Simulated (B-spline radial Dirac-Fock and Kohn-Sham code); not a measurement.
## X-ray lines that fill the M5 vacancy in Fr⁵⁺

System: francium as Fr⁵⁺, [Xe] 4f14 5d10 6s2 6p2.

Input of the calculation (task.json; shells as n, l, electrons):

```json
{"items": [{
  "Z": 87,
  "q": 5,
  "cfg": [[1, 0, 2], [2, 0, 2], [2, 1, 6], [3, 0, 2], [3, 1, 6], [3, 2, 10], [4, 0, 2], [4, 1, 6], [4, 2, 10], [4, 3, 14], [5, 0, 2], [5, 1, 6], [5, 2, 10], [6, 0, 2], [6, 1, 2]],
  "A": 223,
  "rrms": 5.6951,
  "do": ["binding", "quiet", "decay"],
  "holes": ["K", "L1", "L2", "L3", "M1", "M2", "M3", "M4", "M5", "N1", "N2", "N3", "N4", "N5", "N6", "N7"]
}]}
```

Launch: `python xray_run.py task.json out`

Calculated with a B-spline atomic structure program, using independent-particle radiative and Coulomb Auger rates from relativistic LDA hole-state orbitals, with Dirac-Fock energies.

```tsv
line	multipole	energy (eV)	rate (s⁻¹)	share (%)
Mζ1 (M5-N3)	E1	2155.8	5.03e+12	2.89
Mα2 (M5-N6)	E1	2738.4	8.16e+12	4.69
Mα1 (M5-N7)	E1	2745.8	1.60e+14	91.7
M5-O3	E1	2853.2	1.08e+12	0.619
M5-P3	E1	2999.2	7.20e+10	0.0414
```

The listed lines hold 100.0 % of the radiative rate. The radiative width is 0.115 eV in the length form and 0.115 eV in the velocity form; the two differ because the transition energies are not eigenvalue differences of the potential that gave the orbitals.
